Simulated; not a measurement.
He II, 1 electrons, occupied as 1s1. All-electron calculation, non-relativistic Kohn-Sham, BLYP, spin-polarised, spherical densities, point nucleus; open shells are filled with parallel spins first. Program: a radial shooting solver on a logarithmic mesh with Libxc functionals.

Radial electron density D(r) = 4 pi r^2 rho(r):

r (bohr),D(r) (e/bohr)
0.03133,0.02838
0.03648,0.03766
0.04246,0.04981
0.04943,0.06560
0.05755,0.08600
0.067,0.1121
0.07799,0.1453
0.0908,0.1868
0.1057,0.2382
0.1231,0.3007
0.1433,0.3751
0.1668,0.4617
0.1942,0.5593
0.226,0.6653
0.2631,0.7747
0.3063,0.8802
0.3566,0.9720
0.4151,1.038
0.4833,1.068
0.5626,1.051
0.655,0.9829
0.7625,0.8668
0.8877,0.7143
1.033,0.5442
1.203,0.3788
1.401,0.2376
1.63,0.1322
1.898,0.06402
2.21,0.02643
2.572,0.009074
2.995,0.002515

D(r) has 1 maximum, at r = 0.495 bohr.

The calculation behind this took 0.04 s on one thread (processor not recorded).
